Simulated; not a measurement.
Results of a calculation; reference values are marked as such.
All-electron atom: the neptunium ion Np59+ in [Ar] 3d10 4s2 4p2 5s2 (not the ground configuration). Code: a radial shooting solver on a logarithmic mesh with Libxc functionals. Model: Dirac Kohn-Sham, BLYP, spin-unpolarised, spherical densities, finite nucleus; open shells fill j = l - 1/2 first; Fermi nuclear charge, rms radius 5.7436 fm.

Unscreened Slater integrals over Kohn-Sham orbitals (cm^-1). Large and small components are both included. Empty in this configuration: 4p3/2.

integral           value
F0(5s1/2,5s1/2)   412300
F0(5s1/2,4p1/2)   492380
G1(5s1/2,4p1/2)    51734
F0(5s1/2,4s1/2)   489780
G0(5s1/2,4s1/2)    39800
F0(5s1/2,3d5/2)   556170
G2(5s1/2,3d5/2)    30046
F0(5s1/2,4p3/2)   482110
G1(5s1/2,4p3/2)    52982
F0(4p1/2,4p1/2)   709230
F0(4p1/2,4s1/2)   701210
G1(4p1/2,4s1/2)   460380
F0(4p1/2,3d5/2)   882180
G3(4p1/2,3d5/2)    90572
F0(4p1/2,4p3/2)   676980
G2(4p1/2,4p3/2)   327530
F0(4s1/2,4s1/2)   694250
F0(4s1/2,3d5/2)   863970
G2(4s1/2,3d5/2)    85897
F0(4s1/2,4p3/2)   670680
G1(4s1/2,4p3/2)   438310
F0(3d5/2,3d5/2)  1473400
F2(3d5/2,3d5/2)   758600
F4(3d5/2,3d5/2)   489960
F0(3d5/2,4p3/2)   823400
F2(3d5/2,4p3/2)   243200
G1(3d5/2,4p3/2)    77372
G3(3d5/2,4p3/2)    79196
F0(4p3/2,4p3/2)   650480
F2(4p3/2,4p3/2)   333950

The calculation behind this took 0.14 s (wall time) on one thread of Arm Neoverse N1. The host was shared with other jobs, which can slow a run.
